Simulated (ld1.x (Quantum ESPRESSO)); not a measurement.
## Ag: PAW pseudisation with LDA (PZ), non-relativistic reference atom.

Input for ld1.x (Quantum ESPRESSO) 7.5:

```
&input
   title='Ag', zed=47., rel=0, dft='PZ', iswitch=3,
   config='[Kr] 4d10 4f-2 5s0 5p0',
   nld=4, rlderiv=3.15, eminld=-3.0, emaxld=5.0, deld=0.02
 /
 &inputp
   pseudotype=3, lpaw=.true., tm=.true., lloc=-2, rcloc=2.50,
   nlcc=.true., new_core_ps=.true., rcore=2.05,
   which_augfun='BESSEL', rmatch_augfun=1.55,
   file_pseudopw='Ag.UPF', file_wfcaegen='ae.wfc', file_wfcncgen='nc.wfc', file_beta='beta', file_chi='chi', file_wfcusgen='us.wfc'
 /
8
5S  1  0   0.00   0.00  2.10  2.75  0.0
5S  1  0   0.00   0.35  2.10  2.75  0.0
5P  2  1   0.00   0.00  2.25  2.90  0.0
5P  2  1   0.00   0.15  2.25  2.90  0.0
4D  3  2  10.00   0.00  1.90  2.10  0.0
4D  3  2   0.00  -0.60  1.90  2.10  0.0
4F  4  3  -2.00   0.05  2.40  2.85  0.0
4F  4  3  -2.00   0.85  2.40  2.85  0.0
 &test
   configts(1)='4d10 5s0 5p0'
 /
```

Command:

```bash
ld1.x < Ag.in > Ag.out
```

The program printed (shortened: banner, matrices, multipoles, cross overlaps and the repeated all-electron block are left out):

```
Program LD1 v.7.5
     --------------------------- All-electron run ----------------------------

     Ag

     atomic number is 47.00
     dft =PZ   lsd =0 sic =0 latt =0  beta=0.20 tr2=1.0E-14
     Exchange-correlation= PZ
                           (   1   1   0   0   0   0   0)
     mesh =1237 r(mesh) =  99.46963 a.u. xmin = -7.00 dx = 0.01250
     1 Ry =  13.60569312 eV

     n l     nl                  e(Ry)          e(Ha)          e(eV)
     1 0     1S 1( 2.00)     -1801.2410      -900.6205    -24507.1327
     2 0     2S 1( 2.00)      -260.3035      -130.1518     -3541.6102
     2 1     2P 1( 6.00)      -242.4112      -121.2056     -3298.1726
     3 0     3S 1( 2.00)       -47.9429       -23.9714      -652.2959
     3 1     3P 1( 6.00)       -40.7212       -20.3606      -554.0403
     4 0     4S 1( 2.00)        -7.0384        -3.5192       -95.7628
     4 1     4P 1( 6.00)        -4.7669        -2.3834       -64.8568
     3 2     3D 1(10.00)       -27.3209       -13.6604      -371.7195
     4 2     4D 1(10.00)        -1.1870        -0.5935       -16.1506
     5 0     5S 1( 0.00)        -0.7971        -0.3986       -10.8452
     5 1     5P 1( 0.00)        -0.4569        -0.2285        -6.2167

     final scf error:  6.8E-15 reached in  27 iterations

     Etot =  -10389.467870 Ry,   -5194.733935 Ha, -141355.911545 eV

     Ekin =   10383.140578 Ry,    5191.570289 Ha,  141269.824361 eV
     Encl =  -24726.468915 Ry,  -12363.234458 Ha, -336420.748079 eV
     Eh   =    4235.818027 Ry,    2117.909013 Ha,   57631.240197 eV
     Exc  =    -281.957559 Ry,    -140.978780 Ha,   -3836.228024 eV

     normalization and overlap integrals

     s(1S/1S) =  1.000000  <r> =   0.0324  <r2> =    0.0014  r(max) =   0.0215
     s(2S/2S) =  1.000000  <r> =   0.1406  <r2> =    0.0232  r(max) =   0.1194
     s(2P/2P) =  1.000000  <r> =   0.1201  <r2> =    0.0175  r(max) =   0.0930
     s(3S/3S) =  1.000000  <r> =   0.3820  <r2> =    0.1667  r(max) =   0.3455
     s(3P/3P) =  1.000000  <r> =   0.3737  <r2> =    0.1620  r(max) =   0.3328
     s(4S/4S) =  1.000000  <r> =   0.9428  <r2> =    1.0086  r(max) =   0.8499
     s(4P/4P) =  1.000000  <r> =   1.0147  <r2> =    1.1825  r(max) =   0.8824
     s(3D/3D) =  1.000000  <r> =   0.3458  <r2> =    0.1424  r(max) =   0.2725
     s(4D/4D) =  1.000000  <r> =   1.3760  <r2> =    2.3183  r(max) =   1.0252
     s(5S/5S) =  1.000000  <r> =   2.8905  <r2> =    9.5007  r(max) =   2.4592
     s(5P/5P) =  1.000000  <r> =   3.6758  <r2> =   15.5275  r(max) =   3.0415

     ------------------------ End of All-electron run ------------------------

     --------------------- Generating PAW atomic setup --------------------

      Generating local potential from pseudized AE potential:
      Matching radius rcloc =   2.5000
      Enforcing V''(0)=0 (lloc=-2)

      Local pseudo, rcloc= 2.521 Estimated cut-off energy=     4.91 Ry

      Computing core charge for nlcc:

       r > 2.06 : true rho core
      Core charge pseudized with two Bessel functions
      Integrated core pseudo-charge :   3.56
      Wfc-us  5S rcutus= 2.718  Estimated cut-off energy=     6.24 Ry
      Wfc-us  5S rcutus= 2.718  Estimated cut-off energy=     8.81 Ry
      Wfc-us  5P rcutus= 2.930  Estimated cut-off energy=     8.65 Ry
      Wfc-us  5P rcutus= 2.930  Estimated cut-off energy=     9.75 Ry
      Wfc-us  4D rcutus= 2.117  Estimated cut-off energy=    26.44 Ry
      Wfc-us  4D rcutus= 2.117  Estimated cut-off energy=    36.82 Ry
      Wfc-us  4F rcutus= 2.857  Estimated cut-off energy=    17.37 Ry
      Wfc-us  4F rcutus= 2.857  Estimated cut-off energy=    18.25 Ry

     Required augmentation: BESSEL   radius:    1.550000
     Suggested rho cutoff for augmentation:  62.87 Ry

     Estimated PAW energy = -339.289172 Ryd

     ------------------- End of pseudopotential generation -------------------

     Computing logarithmic derivative in   3.13811
     Computing logarithmic derivative in   3.13811
     Computing the partial wave expansion
     R is outside the sphere for l=    0 j= 0.00
     R is outside the sphere for l=    0 j= 0.00
     R is outside the sphere for l=    1 j= 0.00
     R is outside the sphere for l=    1 j= 0.00
     R is outside the sphere for l=    2 j= 0.00
     R is outside the sphere for l=    2 j= 0.00
     R is outside the sphere for l=    3 j= 0.00
     R is outside the sphere for l=    3 j= 0.00

     ---------------------- Testing the pseudopotential ----------------------

     Ag

     atomic number is 47.00   valence charge is 11.00
     dft = SLA  PZ   NOGX NOGC   lsd =0 sic =0 latt =0  beta=0.20 tr2=1.0E-14
     mesh =1237 r(mesh) =  99.46963 xmin = -7.00 dx = 0.01250

     n l     nl             e AE (Ry)        e PS (Ry)    De AE-PS (Ry)
     3 2     4D   1(10.00)       -1.18705       -1.18705       -0.00000
     1 0     5S   1( 0.00)       -0.79711       -0.79711        0.00000
     2 1     5P   1( 0.00)       -0.45692       -0.45692        0.00000

     eps = 5.8E-18  iter =  3

     Etot =  -10389.467870 Ry,   -5194.733935 Ha, -141355.911545 eV
     Etotps =  -339.289169 Ry,    -169.644585 Ha,   -4616.264316 eV

     Ekin =     159.814673 Ry,      79.907336 Ha,    2174.389392 eV
     Encl =    -283.564786 Ry,    -141.782393 Ha,   -3858.095465 eV
     Ehrt =      66.418503 Ry,      33.209252 Ha,     903.669774 eV
     Ecxc =    -281.957559 Ry,    -140.978779 Ha,   -3836.228018 eV
     (Ecc =      -3.404827 Ry,      -1.702414 Ha,     -46.325036 eV)

     ---------------------- End of pseudopotential test ----------------------
```

Generation and configuration tests took about 3.3 s on one core of a shared server CPU.

Transferability test of the new file with ld1.x, input:

```
&input
   title='Ag', zed=47., rel=0, dft='PZ', iswitch=2,
   config='[Kr] 4d10 4f-2 5s0 5p0'
 /
 &test
   file_pseudo='Ag.UPF', nconf=10,
   configts(1)='4d10 5s0 5p0',
   configts(2)='4d10 5s1 5p0',
   configts(3)='4d9 5s0 5p0',
   configts(4)='4d8 5s0 5p0',
   configts(5)='4d9 5s1 5p0',
   configts(6)='4d9 5s2 5p0',
   configts(7)='4d10 5s0.5 5p0',
   configts(8)='4d9 5s1 5p1',
   configts(9)='4d10 5s1 5p0', lsdts(9)=1,
   configts(10)='4d9 5s0 5p0', lsdts(10)=1
 /
```

```bash
ld1.x < Ag.test.in > Ag.test.out
```

Pseudopotential blocks of its output, shortened (energy terms left out; the distinct warnings before each block abridged to one line each):

```
     ---------------------- Testing the pseudopotential ----------------------

     n l     nl             e AE (Ry)        e PS (Ry)    De AE-PS (Ry)
     3 2     4D   1(10.00)       -1.18705       -1.18705       -0.00000
     1 0     5S   1( 0.00)       -0.79711       -0.79711        0.00000
     2 1     5P   1( 0.00)       -0.45692       -0.45692        0.00000

     eps = 5.5E-18  iter =  3

     Etot =  -10389.467870 Ry,   -5194.733935 Ha, -141355.911545 eV
     Etotps =  -339.289169 Ry,    -169.644585 Ha,   -4616.264316 eV

     ---------------------- End of pseudopotential test ----------------------

          ---------------------- Testing the pseudopotential ----------------------

     n l     nl             e AE (Ry)        e PS (Ry)    De AE-PS (Ry)
     3 2     4D   1(10.00)       -0.59709       -0.59725        0.00016
     1 0     5S   1( 1.00)       -0.31536       -0.31540        0.00003
     2 1     5P   1( 0.00)       -0.06460       -0.06458       -0.00001

     eps = 7.8E-15  iter = 10

     Etot =  -10390.019406 Ry,   -5195.009703 Ha, -141363.415584 eV
     Etotps =  -339.840714 Ry,    -169.920357 Ha,   -4623.768460 eV
     dEtot_ae =      -0.551537 Ry
     dEtot_ps =      -0.551544 Ry,   Delta E=       0.000008 Ry

     ---------------------- End of pseudopotential test ----------------------

          ---------------------- Testing the pseudopotential ----------------------

     n l     nl             e AE (Ry)        e PS (Ry)    De AE-PS (Ry)
     3 2     4D   1( 9.00)       -2.17040       -2.18345        0.01305  !
     1 0     5S   1( 0.00)       -1.48036       -1.48244        0.00208
     2 1     5P   1( 0.00)       -1.04427       -1.04565        0.00138

     eps = 5.5E-15  iter =  9

     Etot =  -10387.799992 Ry,   -5193.899996 Ha, -141333.218920 eV
     Etotps =  -337.615914 Ry,    -168.807957 Ha,   -4593.498519 eV
     dEtot_ae =       1.667877 Ry
     dEtot_ps =       1.673255 Ry,   Delta E=      -0.005378 Ry

     ---------------------- End of pseudopotential test ----------------------

          Warning: n=3, l=2 expected 0 nodes, found 1
     ---------------------- Testing the pseudopotential ----------------------

     n l     nl             e AE (Ry)        e PS (Ry)    De AE-PS (Ry)
     3 2     4D   1( 8.00)       -3.26986       -3.31148        0.04161  !
     1 0     5S   1( 0.00)       -2.24574       -2.25910        0.01336  !
     2 1     5P   1( 0.00)       -1.72691       -1.73745        0.01054  !

     eps = 1.2E-15  iter = 10

     Etot =  -10385.088557 Ry,   -5192.544279 Ha, -141296.327967 eV
     Etotps =  -334.878544 Ry,    -167.439272 Ha,   -4556.254699 eV
     dEtot_ae =       4.379312 Ry
     dEtot_ps =       4.410626 Ry,   Delta E=      -0.031313 Ry

     ---------------------- End of pseudopotential test ----------------------

          ---------------------- Testing the pseudopotential ----------------------

     n l     nl             e AE (Ry)        e PS (Ry)    De AE-PS (Ry)
     3 2     4D   1( 9.00)       -1.47466       -1.48301        0.00835  !
     1 0     5S   1( 1.00)       -0.91805       -0.91966        0.00161
     2 1     5P   1( 0.00)       -0.55013       -0.55074        0.00061

     eps = 5.1E-15  iter = 10

     Etot =  -10388.997440 Ry,   -5194.498720 Ha, -141349.511023 eV
     Etotps =  -338.815192 Ry,    -169.407596 Ha,   -4609.815525 eV
     dEtot_ae =       0.470430 Ry
     dEtot_ps =       0.473977 Ry,   Delta E=      -0.003548 Ry

     ---------------------- End of pseudopotential test ----------------------

          ---------------------- Testing the pseudopotential ----------------------

     n l     nl             e AE (Ry)        e PS (Ry)    De AE-PS (Ry)
     3 2     4D   1( 9.00)       -0.85925       -0.86409        0.00484
     1 0     5S   1( 2.00)       -0.40212       -0.40312        0.00101
     2 1     5P   1( 0.00)       -0.10811       -0.10793       -0.00018

     eps = 9.6E-16  iter = 12

     Etot =  -10389.651953 Ry,   -5194.825977 Ha, -141358.416131 eV
     Etotps =  -339.471034 Ry,    -169.735517 Ha,   -4618.738715 eV
     dEtot_ae =      -0.184084 Ry
     dEtot_ps =      -0.181865 Ry,   Delta E=      -0.002219 Ry

     ---------------------- End of pseudopotential test ----------------------

          ---------------------- Testing the pseudopotential ----------------------

     n l     nl             e AE (Ry)        e PS (Ry)    De AE-PS (Ry)
     3 2     4D   1(10.00)       -0.87970       -0.87980        0.00010
     1 0     5S   1( 0.50)       -0.54913       -0.54913        0.00000
     2 1     5P   1( 0.00)       -0.25199       -0.25198       -0.00000

     eps = 2.0E-15  iter =  9

     Etot =  -10389.804082 Ry,   -5194.902041 Ha, -141360.485950 eV
     Etotps =  -339.625380 Ry,    -169.812690 Ha,   -4620.838692 eV
     dEtot_ae =      -0.336213 Ry
     dEtot_ps =      -0.336210 Ry,   Delta E=      -0.000002 Ry

     ---------------------- End of pseudopotential test ----------------------

          ---------------------- Testing the pseudopotential ----------------------

     n l     nl             e AE (Ry)        e PS (Ry)    De AE-PS (Ry)
     3 2     4D   1( 9.00)       -0.97809       -0.98500        0.00691  !
     1 0     5S   1( 1.00)       -0.47905       -0.47999        0.00094
     2 1     5P   1( 1.00)       -0.16698       -0.16701        0.00003

     eps = 9.7E-15  iter = 11

     Etot =  -10389.349248 Ry,   -5194.674624 Ha, -141354.297609 eV
     Etotps =  -339.167289 Ry,    -169.583644 Ha,   -4614.606046 eV
     dEtot_ae =       0.118622 Ry
     dEtot_ps =       0.121881 Ry,   Delta E=      -0.003259 Ry

     ---------------------- End of pseudopotential test ----------------------

          ---------------------- Testing the pseudopotential ----------------------

     n l     nl             e AE (Ry)        e PS (Ry)    De AE-PS (Ry)
     3 2     4D   1( 5.00)       -0.59943       -0.59968        0.00025
     1 0     5S   1( 1.00)       -0.33348       -0.33346       -0.00003
     2 1     5P   1( 0.00)       -0.07746       -0.07744       -0.00002
     3 2     4D   2( 5.00)       -0.58831       -0.58849        0.00018
     1 0     5S   2( 0.00)       -0.28798       -0.28809        0.00011
     2 1     5P   2( 0.00)       -0.04360       -0.04361        0.00001

     eps = 6.2E-15  iter = 11

     Etot =  -10390.030414 Ry,   -5195.015207 Ha, -141363.565349 eV
     Etotps =  -339.851686 Ry,    -169.925843 Ha,   -4623.917746 eV
     dEtot_ae =      -0.562544 Ry
     dEtot_ps =      -0.562517 Ry,   Delta E=      -0.000027 Ry

     ---------------------- End of pseudopotential test ----------------------

          ---------------------- Testing the pseudopotential ----------------------

     n l     nl             e AE (Ry)        e PS (Ry)    De AE-PS (Ry)
     3 2     4D   1( 5.00)       -2.19308       -2.20611        0.01302  !
     1 0     5S   1( 0.00)       -1.48922       -1.49136        0.00214
     2 1     5P   1( 0.00)       -1.05028       -1.05173        0.00145
     3 2     4D   2( 4.00)       -2.14575       -2.15875        0.01300  !
     1 0     5S   2( 0.00)       -1.47071       -1.47274        0.00203
     2 1     5P   2( 0.00)       -1.03769       -1.03902        0.00133

     eps = 1.6E-15  iter = 10

     Etot =  -10387.811822 Ry,   -5193.905911 Ha, -141333.379873 eV
     Etotps =  -337.627749 Ry,    -168.813874 Ha,   -4593.659539 eV
     dEtot_ae =       1.656047 Ry
     dEtot_ps =       1.661420 Ry,   Delta E=      -0.005373 Ry

     ---------------------- End of pseudopotential test ----------------------
```
